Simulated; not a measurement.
Reactions of C₂H₆FGaO (`CC[O][GaH][F]`).

Isolated molecules relaxed with PBE0-D4/def2-TZVP; ΔE leaves out vibrations. CBS: MP2 limit from def2 TZ/QZ plus the TZ coupled-cluster correction, frozen cores. This one scheme is used for every species, atoms too. For atomizations the MP2-based limit and the directly extrapolated one differ by several kJ/mol either way, and by 10 to 25 for some Ge, Se and Sn compounds, so smaller differences from it don't rank the levels. No spin–orbit coupling; open shells (•) take unrestricted orbitals. Spin–orbit coupling would lower the free atoms: a little for C, F, O; clearly for Ga. For Ga outer-core shells are correlated without core-valence functions, so the limit isn't a true one: a few kJ/mol of doubt a bond, and 10 to 20 or more in all where bonds break to atoms. Scalar relativity is left out up to krypton. One conformer a species, not always the lowest.

```
                                                                reaction  CCSD(T)/CBS(def2) (kcal/mol)
                           `CC[O][GaH][F]` → 2 C• + F• + Ga• + 6 H• + O•                         964.1
                                     `CC[O][GaH][F]` → `[CH3][GaH][O]CF`                             ?
                         `CC[O][GaH][F]` + BH₃ → `[BH2][GaH][O]CC` + H–F                          23.6
`CC[O][GaH][F]` + `[SiH3]C[SiH2]Cl` → `CC[O][GaH2]` + `F[SiH2]C[SiH2]Cl`                          -8.2
```

(1) Fill in the missing values. (An estimate is asked.)

Largest T1 diagnostic: 0.014, for `CC[O][GaH2]`.

Answers

(1) The program gave: `CC[O][GaH][F]` → `[CH3][GaH][O]CF`: +25.3 kcal/mol.

Wall times of runs on species here (2 to 13 atoms): PBE0-D4/def2-TZVP relaxation (8 runs), 0.76 s to 2 min each on 2 to 4 threads, plus one NVIDIA H100 GPU for one of the runs; PBE0-D4/def2-TZVP vibrational analysis (6 runs), 1.2 s to 3.5 min each on 2 to 4 threads. They ran on various AMD EPYC and Arm Neoverse processors (where recorded). Some hosts and some GPUs were shared with other jobs. The program was a development build.
